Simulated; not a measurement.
Fr VII, configuration [Hg] 6p1.

All-electron calculation, scalar-relativistic Kohn-Sham, PBE, spin-polarised, spherical densities, finite nucleus; open shells are filled with parallel spins first (spin-orbit coupling, left out, can overturn this in heavy ions); Fermi nuclear charge, rms radius 5.6951 fm. Program: a radial shooting solver on a logarithmic mesh with Libxc functionals.

Energy parts (eV):
total: -659616.34
kinetic: 758772.34
electron-nucleus: -1650781.37
Hartree: 243972.75
exchange-correlation: -11580.06

Orbitals (lengths in bohr, moments of r in powers of bohr):
orbital  occ.  eigenvalue (eV)      <r^2>
1s up       1        -101378.4  0.0003057
1s down     1        -101378.4  0.0003057
2s up       1        -18604.51   0.004600
2s down     1        -18604.49   0.004600
2p up       3        -15745.17   0.004005
2p down     3        -15745.14   0.004005
3s up       1        -4641.196    0.02949
3s down     1        -4641.173    0.02949
3p up       3        -3834.857    0.03102
3p down     3        -3834.831    0.03102
3d up       5        -3072.718    0.02575
3d down     5        -3072.694    0.02575
4s up       1        -1174.744     0.1383
4s down     1        -1174.705     0.1383
4p up       3        -910.6510     0.1597
4p down     3        -910.6101     0.1597
4d up       5        -623.9151     0.1763
4d down     5        -623.8694     0.1763
4f up       7        -312.6780     0.1860
4f down     7        -312.6282     0.1860
5s up       1        -289.3206     0.6272
5s down     1        -289.2080     0.6270
5p up       3        -211.1174     0.8015
5p down     3        -210.9934     0.8005
5d up       5        -124.5366      1.179
5d down     5        -124.2848      1.172
6s up       1         -90.4277      2.941
6s down     1         -89.3954      2.929
6p up       1         -70.1957      4.010
6p down     0         -69.0538      4.015
5f up       0         -50.9855      3.125
5f down     0         -50.1577      3.081
7s up       0         -43.2304      10.34
7s down     0         -42.3522      10.35

The highest occupied level is 6p up at -70.196 eV. The electron density at the nucleus is 4.459e+06 e/bohr^3 (large components only). Spin moment in Bohr magnetons: 1.

The calculation behind this took 0.33 s of wall time on one thread (processor not recorded).
